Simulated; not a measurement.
Reactions of `[SiH3]C[CH2][GeH3]`.

Program: an electronic-structure code. Geometries: PBE0-D4/def2-TZVP. ΔE: electronic, gas phase. CBS: MP2 limit from def2 TZ/QZ plus the TZ coupled-cluster correction, frozen cores. This one scheme is used for every species. DFT in def2-TZVPP. def2 core potentials past Kr. For Br, Ge, In outer-core shells are correlated without core-valence functions, which leaves a few kJ/mol of doubt a bond. Scalar relativity is left out up to krypton. One conformer a species, not always the lowest.

```tsv
reaction	CCSD(T)/CBS(def2) (kJ/mol)
`[SiH3]C[CH2][GeH3]` + `C[O][GeH]([OH])[Cl]` → `C[O][GeH]([Cl])[O][SiH3]` + `C[CH2][GeH3]`	-110
`[SiH3]C[CH2][GeH3]` + `O[SiH](O)S` → `O[SiH](O)S[SiH3]` + `C[CH2][GeH3]`	-73
`[SiH3]C[CH2][GeH3]` → `C[CH2][GeH3]` + `[SiH2]`	?
`[SiH3]C[CH2][GeH3]` + `SSS` → `[SiH3]CSSS` + `[CH3][GeH3]`	-17
`[SiH3]C[CH2][GeH3]` → `C[SiH2][GeH2][CH3]`	-72
`[SiH3]C[CH2][GeH3]` + `[OH][In]([Cl])[O][SiH3]` → `[SiH3][O][In]([Cl])[O][SiH3]` + `C[CH2][GeH3]`	-109
`[SiH3]C[CH2][GeH3]` + `C#CNCN` → `NCN[SiH3]` + `C#CC[CH2][GeH3]`	?
`[SiH3]C[CH2][GeH3]` + `CCB(O)S` → `CCB(S)O[SiH3]` + `C[CH2][GeH3]`	?
`[SiH3]C[CH2][GeH3]` + `FBN[SiH3]` → `FBN([SiH3])[SiH3]` + `C[CH2][GeH3]`	-55
`[SiH3]C[CH2][GeH3]` + HBr → `[GeH3][CH2]CBr` + SiH₄	36
```

Question: Fill in the missing values. (Best estimate.)

Answer: the program gave: `[SiH3]C[CH2][GeH3]` → `C[CH2][GeH3]` + `[SiH2]`: +227.9 kJ/mol; `[SiH3]C[CH2][GeH3]` + `C#CNCN` → `NCN[SiH3]` + `C#CC[CH2][GeH3]`: -82.7 kJ/mol; `[SiH3]C[CH2][GeH3]` + `CCB(O)S` → `CCB(S)O[SiH3]` + `C[CH2][GeH3]`: -94.3 kJ/mol.

Largest T1 diagnostic: 0.015, for `[OH][In]([Cl])[O][SiH3]`.

Wall-clock times of runs on species here (2 to 15 atoms): PBE0-D4/def2-TZVPP single point (23 runs), 0.25 to 18 s each on 2 to 4 threads, plus one NVIDIA H100 GPU for 5 of the runs; PBE0-D4/def2-TZVP vibrational analysis (13 runs), 0.9 s to 4.5 min each on 2 to 4 threads. They ran on various AMD EPYC, Arm Neoverse and Intel Xeon processors (where recorded). Some hosts and some GPUs were shared with other jobs. The program was a development build.
